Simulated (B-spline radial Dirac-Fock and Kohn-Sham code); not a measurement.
**Am: non-radiative channels of the L3 vacancy**

System: the Am atom, configuration [Rn] 5f7 7s2.

Input of the calculation (task.json; shells as n, l, electrons):

```json
{"items": [{
  "Z": 95,
  "q": 0,
  "cfg": [[1, 0, 2], [2, 0, 2], [2, 1, 6], [3, 0, 2], [3, 1, 6], [3, 2, 10], [4, 0, 2], [4, 1, 6], [4, 2, 10], [4, 3, 14], [5, 0, 2], [5, 1, 6], [5, 2, 10], [5, 3, 7], [6, 0, 2], [6, 1, 6], [7, 0, 2]],
  "A": 243,
  "rrms": 5.9048,
  "do": ["binding", "quiet", "decay"],
  "holes": ["K", "L1", "L2", "L3", "M1", "M2", "M3", "M4", "M5", "N1", "N2", "N3", "N4", "N5", "N6", "N7"]
}]}
```

Command: `python xray_run.py task.json out`

Level of theory: a relativistic independent-particle model: LDA orbitals of the hole state, radiative multipoles to third order, Auger rates from the Coulomb interaction with a continuum orbital, Dirac-Fock energies; a B-spline atomic structure program. Kinetic energies are configuration averages from the vacuum level; the two-hole energies are estimated from single-hole states.

```
transition  kinetic energy (eV)  width (meV)  share (%)
   L3-M1M3               7584.1          147        3.1
   L3-M2M3               7961.2          254        5.3
   L3-M2M5               8765.6         89.8        1.9
   L3-M3M3               9006.3          278        5.8
   L3-M3M4               9608.9          317        6.7
   L3-M3M5               9820.8          396        8.3
   L3-M4M5              10412.0          849       17.9
   L3-M5M5              10620.9          526       11.1
   L3-M3N2              12301.1         61.5        1.3
   L3-M3N3              12585.8          118        2.5
   L3-M3N4              12866.6         73.4        1.5
   L3-M3N5              12918.8         90.2        1.9
   L3-M5N3              13398.5         71.0        1.5
   L3-M4N5              13526.9          138        2.9
   L3-M5N4              13679.8          168        3.5
   L3-M5N5              13733.1          197        4.2
```

The listed channels hold 79 % of the non-radiative rate. Summed by principal shells, of 4.75 eV in all: LMM 62.8 %, LMN 27.5 %, LMO 5.3 %, LNN 2.8 %, LNO 1.1 %, LMP 0.4 %.
